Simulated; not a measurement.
C₃H₁₁B, singlet: a relaxation.

Input (in.yaml):

```yaml
crystal:
  periodic: [false, false, false]
  atoms:
    - {symbol: B, position_ang: [-0.484935, 1.058161, -0.258174]}
    - {symbol: C, position_ang: [0.445360, -0.039068, 1.003841]}
    - {symbol: C, position_ang: [-0.005836, -1.476895, 1.108058]}
    - {symbol: H, position_ang: [-1.610821, 0.716519, 0.021468]}
    - {symbol: H, position_ang: [-0.091845, 2.145846, 0.087912]}
    - {symbol: H, position_ang: [0.436388, 0.122197, -0.114243]}
    - {symbol: C, position_ang: [-0.031722, 0.636620, -1.739950]}
    - {symbol: H, position_ang: [0.051512, 0.559605, 1.840958]}
    - {symbol: H, position_ang: [1.526679, 0.084186, 1.054330]}
    - {symbol: H, position_ang: [0.315882, -2.038004, 0.231117]}
    - {symbol: H, position_ang: [0.415792, -1.956680, 1.991747]}
    - {symbol: H, position_ang: [-1.094510, -1.542693, 1.165309]}
    - {symbol: H, position_ang: [-0.614711, 1.329589, -2.336340]}
    - {symbol: H, position_ang: [-0.287360, -0.386267, -2.059647]}
    - {symbol: H, position_ang: [1.030326, 0.786883, -1.996488]}
basis:
  gaussian: {orbitals: def2-TZVP}
hamiltonian: {xc: pbe0, dispersion: d4}
relax: {f_tol: 0.005, max_steps: 200}
```

Command:

```bash
dft run in.yaml --threads 4 --pin off --events-out ev --progress --plain --max-ram 9574MiB
```

What the program printed:

```
Functional definition: PBE0
  name "PBE0"
  cite "Adamo & Barone, J. Chem. Phys. 110, 6158 (1999) doi:10.1063/1.478522"
  cite "Perdew, Burke & Ernzerhof, Phys. Rev. Lett. 77, 3865 (1996) doi:10.1103/PhysRevLett.77.3865"
  parent pbe
  parameter a = 0.25
  parameter kappa = 0.804
  parameter beta = 0.06672455060314922
  exchange = (1 - a)*pbe_x(kappa = kappa, mu = beta*pi^2/3) + a*exact_x
  correlation = pbe_c(beta = beta)
1193 factors; their error is unknown
mean field evaluation 1: about -3951.1182 eV, gradient 6.6e1 eV
mean field evaluation 2: about -3948.0746 eV, gradient 7.2e1 eV
mean field evaluation 4: about -3961.6327 eV, gradient 1.5e0 eV
mean field evaluation 8: about -3961.6421 eV, gradient 1.2e-1 eV
mean field evaluation 16: about -3961.6206 eV, gradient 2.7e-4 eV
mean field -3961.62063945 eV, -145.5868732170 hartree, gradient 2.6e-5 eV, S^2 0.000000; 0 other end points of the search recorded, 0 dependent functions left out
the calculation of the forces begins
reference -3961.62067295 eV, -145.5868744481 hartree; 17, 17 occupied and 173, 173 virtual orbitals, 1193 factors
relax step   1: F+E_penalty+E_count = -3961.81969443 eV  Δ(F+E_penalty+E_count) = +0.000e0 eV  max|allowed force component| = 1.721e0 eV/Å  Δτ_max = 0.0000 Å  (28 SCF iters, accepted)
relax step   2: F+E_penalty+E_count = -3962.06840802 eV  Δ(F+E_penalty+E_count) = -2.487e-1 eV  max|allowed force component| = 8.914e-1 eV/Å  Δτ_max = 0.1526 Å  (27 SCF iters, accepted)
relax step   3: F+E_penalty+E_count = -3962.26551914 eV  Δ(F+E_penalty+E_count) = -1.971e-1 eV  max|allowed force component| = 8.407e-1 eV/Å  Δτ_max = 0.1945 Å  (28 SCF iters, accepted)
relax step   4: F+E_penalty+E_count = -3962.44534949 eV  Δ(F+E_penalty+E_count) = -1.798e-1 eV  max|allowed force component| = 1.081e0 eV/Å  Δτ_max = 0.1928 Å  (28 SCF iters, accepted)
relax step   5: F+E_penalty+E_count = -3962.49966643 eV  Δ(F+E_penalty+E_count) = -5.432e-2 eV  max|allowed force component| = 1.028e0 eV/Å  Δτ_max = 0.1939 Å  (30 SCF iters, accepted)
relax step   6: F+E_penalty+E_count = -3962.57695434 eV  Δ(F+E_penalty+E_count) = -7.729e-2 eV  max|allowed force component| = 8.612e-1 eV/Å  Δτ_max = 0.0852 Å  (29 SCF iters, accepted)
relax step   7: F+E_penalty+E_count = -3962.60607632 eV  Δ(F+E_penalty+E_count) = -2.912e-2 eV  max|allowed force component| = 4.758e-1 eV/Å  Δτ_max = 0.1249 Å  (28 SCF iters, accepted)
relax step   8: F+E_penalty+E_count = -3962.60878665 eV  Δ(F+E_penalty+E_count) = -2.710e-3 eV  max|allowed force component| = 3.525e-1 eV/Å  Δτ_max = 0.1011 Å  (29 SCF iters, accepted)
relax step   9: F+E_penalty+E_count = -3962.60928319 eV  Δ(F+E_penalty+E_count) = -4.965e-4 eV  max|allowed force component| = 3.863e-1 eV/Å  Δτ_max = 0.0877 Å  (28 SCF iters, accepted)
relax step  10: F+E_penalty+E_count = -3962.62005942 eV  Δ(F+E_penalty+E_count) = -1.078e-2 eV  max|allowed force component| = 2.876e-2 eV/Å  Δτ_max = 0.0678 Å  (28 SCF iters, accepted)
relax step  11: F+E_penalty+E_count = -3962.62129761 eV  Δ(F+E_penalty+E_count) = -1.238e-3 eV  max|allowed force component| = 3.314e-2 eV/Å  Δτ_max = 0.0678 Å  (27 SCF iters, accepted)
relax step  12: F+E_penalty+E_count = -3962.62205064 eV  Δ(F+E_penalty+E_count) = -7.530e-4 eV  max|allowed force component| = 1.086e-1 eV/Å  Δτ_max = 0.0843 Å  (28 SCF iters, accepted)
relax step  13: F+E_penalty+E_count = -3962.62291209 eV  Δ(F+E_penalty+E_count) = -8.614e-4 eV  max|allowed force component| = 7.985e-2 eV/Å  Δτ_max = 0.0300 Å  (30 SCF iters, accepted)
relax step  14: F+E_penalty+E_count = -3962.62408955 eV  Δ(F+E_penalty+E_count) = -1.177e-3 eV  max|allowed force component| = 1.459e-2 eV/Å  Δτ_max = 0.0461 Å  (29 SCF iters, accepted)
relax step  15: F+E_penalty+E_count = -3962.62474555 eV  Δ(F+E_penalty+E_count) = -6.560e-4 eV  max|allowed force component| = 2.504e-2 eV/Å  Δτ_max = 0.0586 Å  (28 SCF iters, accepted)
relax step  16: F+E_penalty+E_count = -3962.62199866 eV  Δ(F+E_penalty+E_count) = +2.747e-3 eV  max|allowed force component| = 2.425e-1 eV/Å  Δτ_max = 0.1648 Å  (28 SCF iters, rejected (line search))
relax step  17: F+E_penalty+E_count = -3962.47444941 eV  Δ(F+E_penalty+E_count) = +1.503e-1 eV  max|allowed force component| = 1.420e0 eV/Å  Δτ_max = 0.0824 Å  (29 SCF iters, rejected (line search))
relax step  18: F+E_penalty+E_count = -3962.62524941 eV  Δ(F+E_penalty+E_count) = -5.039e-4 eV  max|allowed force component| = 1.593e-2 eV/Å  Δτ_max = 0.0412 Å  (27 SCF iters, accepted)
relax step  19: F+E_penalty+E_count = -3962.62607519 eV  Δ(F+E_penalty+E_count) = -8.258e-4 eV  max|allowed force component| = 4.199e-2 eV/Å  Δτ_max = 0.0900 Å  (28 SCF iters, accepted)
relax step  20: F+E_penalty+E_count = -3962.62648280 eV  Δ(F+E_penalty+E_count) = -4.076e-4 eV  max|allowed force component| = 7.407e-2 eV/Å  Δτ_max = 0.0589 Å  (28 SCF iters, accepted)
relax step  21: F+E_penalty+E_count = -3962.62711163 eV  Δ(F+E_penalty+E_count) = -6.288e-4 eV  max|allowed force component| = 6.008e-2 eV/Å  Δτ_max = 0.0255 Å  (28 SCF iters, accepted)
relax step  22: F+E_penalty+E_count = -3962.62815941 eV  Δ(F+E_penalty+E_count) = -1.048e-3 eV  max|allowed force component| = 3.953e-2 eV/Å  Δτ_max = 0.0637 Å  (28 SCF iters, accepted)
relax step  23: F+E_penalty+E_count = -3962.62670882 eV  Δ(F+E_penalty+E_count) = +1.451e-3 eV  max|allowed force component| = 1.416e-1 eV/Å  Δτ_max = 0.1269 Å  (28 SCF iters, rejected (line search))
relax step  24: F+E_penalty+E_count = -3962.62892321 eV  Δ(F+E_penalty+E_count) = -7.638e-4 eV  max|allowed force component| = 3.876e-2 eV/Å  Δτ_max = 0.0620 Å  (28 SCF iters, accepted)
relax step  25: F+E_penalty+E_count = -3962.62860288 eV  Δ(F+E_penalty+E_count) = +3.203e-4 eV  max|allowed force component| = 1.012e-1 eV/Å  Δτ_max = 0.0972 Å  (28 SCF iters, rejected (line search))
relax step  26: F+E_penalty+E_count = -3962.62951561 eV  Δ(F+E_penalty+E_count) = -5.924e-4 eV  max|allowed force component| = 3.062e-2 eV/Å  Δτ_max = 0.0476 Å  (28 SCF iters, accepted)
relax step  27: F+E_penalty+E_count = -3962.62985119 eV  Δ(F+E_penalty+E_count) = -3.356e-4 eV  max|allowed force component| = 3.929e-2 eV/Å  Δτ_max = 0.0480 Å  (29 SCF iters, accepted)
relax step  28: F+E_penalty+E_count = -3962.63016394 eV  Δ(F+E_penalty+E_count) = -3.128e-4 eV  max|allowed force component| = 3.455e-2 eV/Å  Δτ_max = 0.0442 Å  (28 SCF iters, accepted)
relax step  29: F+E_penalty+E_count = -3962.63030262 eV  Δ(F+E_penalty+E_count) = -1.387e-4 eV  max|allowed force component| = 4.094e-2 eV/Å  Δτ_max = 0.0115 Å  (29 SCF iters, accepted)
relax step  30: F+E_penalty+E_count = -3962.63043417 eV  Δ(F+E_penalty+E_count) = -1.316e-4 eV  max|allowed force component| = 1.835e-2 eV/Å  Δτ_max = 0.0116 Å  (29 SCF iters, accepted)
relax step  31: F+E_penalty+E_count = -3962.63053448 eV  Δ(F+E_penalty+E_count) = -1.003e-4 eV  max|allowed force component| = 6.353e-3 eV/Å  Δτ_max = 0.0254 Å  (28 SCF iters, accepted)
relax step  32: F+E_penalty+E_count = -3962.63056100 eV  Δ(F+E_penalty+E_count) = -2.652e-5 eV  max|allowed force component| = 5.902e-3 eV/Å  Δτ_max = 0.0153 Å  (29 SCF iters, accepted)
relax step  33: F+E_penalty+E_count = -3962.63056904 eV  Δ(F+E_penalty+E_count) = -8.041e-6 eV  max|allowed force component| = 3.109e-3 eV/Å  Δτ_max = 0.0056 Å  (29 SCF iters, accepted)
relax step  34: F+E_penalty+E_count = -3962.63057179 eV  Δ(F+E_penalty+E_count) = -2.742e-6 eV  max|allowed force component| = 6.746e-3 eV/Å  Δτ_max = 0.0067 Å  (29 SCF iters, accepted)
relax step  35: F+E_penalty+E_count = -3962.63058139 eV  Δ(F+E_penalty+E_count) = -9.602e-6 eV  max|allowed force component| = 2.875e-3 eV/Å  Δτ_max = 0.0048 Å  (29 SCF iters, accepted)
relax step  36: F+E_penalty+E_count = -3962.63059270 eV  Δ(F+E_penalty+E_count) = -1.131e-5 eV  max|allowed force component| = 4.406e-3 eV/Å  Δτ_max = 0.0069 Å  (29 SCF iters, accepted)
relax step  37: F+E_penalty+E_count = -3962.63060971 eV  Δ(F+E_penalty+E_count) = -1.701e-5 eV  max|allowed force component| = 5.398e-3 eV/Å  Δτ_max = 0.0220 Å  (28 SCF iters, accepted)
relax step  38: F+E_penalty+E_count = -3962.63061636 eV  Δ(F+E_penalty+E_count) = -6.648e-6 eV  max|allowed force component| = 3.498e-3 eV/Å  Δτ_max = 0.0035 Å  (28 SCF iters, accepted)
Total energy: -3962.63065259 eV, -145.6239905153 hartree
Atom 0 at    -0.816292     1.495744    -0.566693 Å, force     0.002902    -0.003498     0.001209 eV/Å
Atom 1 at     0.927077    -0.373169     1.190241 Å, force    -0.001251    -0.003059    -0.000315 eV/Å
Atom 2 at     0.101125    -1.645848     1.157929 Å, force     0.001366     0.001596    -0.000025 eV/Å
Atom 3 at    -1.768863     1.075455     0.028235 Å, force     0.000590     0.001814    -0.001909 eV/Å
Atom 4 at    -0.296514     2.497226    -0.161587 Å, force    -0.001640    -0.000902    -0.000835 eV/Å
Atom 5 at     1.511721    -0.248427     0.276135 Å, force    -0.001098    -0.000033     0.000780 eV/Å
Atom 6 at    -0.357062     0.839981    -1.894435 Å, force     0.000972     0.001454     0.000112 eV/Å
Atom 7 at     0.291912     0.512364     1.309821 Å, force     0.000863    -0.001035    -0.000891 eV/Å
Atom 8 at     1.626646    -0.367572     2.029715 Å, force    -0.000990    -0.000090     0.000118 eV/Å
Atom 9 at     0.736414    -2.528377     1.051438 Å, force    -0.001651     0.002265     0.000602 eV/Å
Atom 10 at    -0.480001    -1.766104     2.075080 Å, force     0.001811    -0.000026    -0.001577 eV/Å
Atom 11 at    -0.602948    -1.643261     0.322565 Å, force     0.001054     0.000265     0.001456 eV/Å
Atom 12 at    -0.969847     1.346621    -2.660699 Å, force    -0.000210    -0.000974    -0.000322 eV/Å
Atom 13 at    -0.585308    -0.223490    -1.988328 Å, force     0.000199     0.002597     0.000458 eV/Å
Atom 14 at     0.682138     1.028857    -2.169518 Å, force    -0.002917    -0.000373     0.001137 eV/Å
Dipole moment:     0.058407    -0.085917    -0.088718 e Å

[the SCF lines of later steps are left out]
```

The lines “mean field evaluation” count trial sets of orbitals through the whole run, from several starts and some on an approximate energy, so they need not fall steadily or lie above the final value.

Hardware: 4 CPU threads of an Arm Neoverse V1, shared host. Wall time about 91 s.
